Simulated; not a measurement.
Reactions of C2H6BFO2, SMILES `CB(O)OCF`.

Computed with an electronic-structure code on PBE0-D4/def2-TZVP structures; ΔE is electronic, products minus reactants. CCSD(T)/CBS adds triple-zeta CCSD(T) − MP2 to the extrapolated MP2 energy (def2 sets, frozen cores). This one scheme is used for every species. For Se outer-core shells are correlated without core-valence functions, which leaves a few kJ/mol of doubt a bond. Scalar relativity is left out up to krypton. One conformer a species, not always the lowest.

Problem. Order these by ΔE at CCSD(T)/CBS, lowest first. (An estimate is asked.)
A. `CB(O)OCF` + `OB[SiH3]` → `FCOB[SiH3]` + `CB(O)O`
B. `CB(O)OCF` + `N[SiH]([SiH3])O[SiH3]` → `OB([SiH3])OCF` + `CO[SiH](N)[SiH3]`
C. `CB(O)OCF` + H₂Se → `CB(O)[SeH]` + `OCF`
D. `CB(O)OCF` + `CCCCCCCCCCC` → `CCCCCCCCCCCC` + `OBOCF`
E. `CB(O)OCF` + `FC(F)[SiH3]` → `CB(O)[SiH3]` + `FCOC(F)F`
F. `CB(O)OCF` + `C[SiH2]SS` → `C[SiH2]SSC` + `OBOCF`
G. `CB(O)OCF` + `CC` → `CB(C)O` + `COCF`
H. `CB(O)OCF` + `CCCO` → `CCCOCF` + `CB(O)O`

Solution. H (-1.7 kcal/mol), A (+3.7 kcal/mol), F (+10.2 kcal/mol), D (+12.5 kcal/mol), C (+14.9 kcal/mol), E (+34.2 kcal/mol), G (+38.9 kcal/mol), B (+57.2 kcal/mol).

Largest T1 diagnostic: 0.014, for `OB[SiH3]`.

Wall-clock times of runs on species here: PBE0-D4/def2-TZVP vibrational analysis (17 runs), 4.5 s to 3.7 min each. They ran on 2 to 4 threads of various AMD EPYC, Arm Neoverse and Intel Xeon processors (where recorded), plus one NVIDIA H100 GPU for one of the runs. Some shared hosts and GPUs; development build.
